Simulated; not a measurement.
The californium ion Cf44+, 54 electrons, occupied as [Kr] 4d10 4f8.

Method: non-relativistic Kohn-Sham, LDA (Slater exchange, Perdew-Wang correlation), spin-unpolarised, spherical densities, point nucleus; relativity is left out, which matters for an element this heavy; computed with a radial shooting solver on a logarithmic mesh with Libxc functionals.

Energy parts (eV):
total: -780051.89
kinetic: 779909.08
electron-nucleus: -1748819.58
Hartree: 199670.87
exchange-correlation: -10812.27

Orbitals (lengths in bohr, moments of r in powers of bohr; <r^-3> diverges for s and p1/2; r(90%) holds 90 % of the orbital's charge):
orbital  occ.  eigenvalue (eV)      <r^2>      <r>  r(90%)  <r^-3>
1s          2        -116278.9  0.0003180  0.01543  0.0274       -
2s          2        -21899.28   0.004855  0.06440  0.0985       -
2p          6        -21294.88   0.003557  0.05425  0.0874   34280
3s          2        -6916.604    0.02867   0.1587   0.231       -
3p          6        -6619.531    0.02603   0.1502   0.223    7960
3d         10        -6065.032    0.01954   0.1298   0.199    1457
4s          2        -2940.012     0.1170   0.3229   0.456       -
4p          6        -2799.591     0.1152   0.3194   0.456    2357
4d         10        -2540.140     0.1090   0.3089   0.451   409.7
4f          8        -2191.515    0.09135   0.2832   0.424   114.2

The highest occupied level is 4f at -2191.5 eV. Virial ratio -V/T = 2.00018. Summed over all electrons, <r^2> = 3.187 bohr^2, which gives a Langevin (diamagnetic) susceptibility term of -2.52 x 10^-6 cm^3/mol. The density falls to 0.001 e/bohr^3 at r = 0.92 bohr. For comparison, the ionisation energy in NIST's Atomic Spectra Database is 2130 eV (theoretical). In exact Kohn-Sham theory the highest level is minus the ionisation energy, but local and semilocal functionals leave it too shallow, through self-interaction and a potential that decays too fast; potentials with the right tail come closer. The electron density at the nucleus is 6.793e+05 e/bohr^3.

Beside tabulated values, note that spin-unpolarised runs miss the spin-polarisation part of the exchange energy of open shells.

The calculation behind this took 0.09 s of wall time on one thread (processor not recorded).
